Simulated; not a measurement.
Compare A (`[CH3][Al]([I])[CH2]O`) with its isomer B (`CC[O][AlH][I]`).

Computed with an electronic-structure code on PBE0-D4/def2-TZVP structures; ΔE is electronic, products minus reactants. CCSD(T)/CBS adds triple-zeta CCSD(T) − MP2 to the extrapolated MP2 energy (def2 sets, frozen cores). Functionals use def2-TZVPP. B3LYP here is the variant with VWN-RPA as its local correlation; programs differ in this. Elements past krypton have def2 core potentials. For I outer-core shells are correlated without core-valence functions, which leaves a few kJ/mol of doubt a bond. One conformer a species, not always the lowest.

(1) Which is lower in electronic energy at CCSD(T)/CBS, and by how much? (An estimate is asked.)

(2) Give E(B) − E(A) in kJ/mol with CCSD/def2-TZVPP, r2SCAN-D4, PBE-D4, B3LYP, B3LYP-D4, ωB97M-V, PBE0-D4. (Best estimate.)

Largest T1 diagnostic: 0.010.

## Answers

(1) The program gave: B, by 128.1 kJ/mol.

(2) The program gave: CCSD/def2-TZVPP -133.7, r2SCAN-D4 -125.2, PBE-D4 -113.1, B3LYP -127.8, B3LYP-D4 -129.1, ωB97M-V -124.9, PBE0-D4 -119.2. None reverses the order clearly.

From PBE to PBE0 (25 % exact exchange), in def2-TZVPP and without D4, E(B) − E(A) moves by −6.3 kJ/mol. In def2-TZVPP, CCSD(T) changes the Hartree–Fock value by +19.4 kJ/mol (the triples alone add +2.6 kJ/mol) and MP2 changes it by +17.7 kJ/mol.

Wall-clock times of runs on species here (11 atoms): PBE-D4/def2-TZVPP single point (2 runs), 2.9 to 3.5 s each; CCSD(T)/def2-TZVPP single point (2 runs), 3.5 to 7.2 min each. They ran on 4 threads of Arm Neoverse V1 or Intel Xeon Platinum 8259CL. The hosts were shared, so the times are rough. The program was a development build.
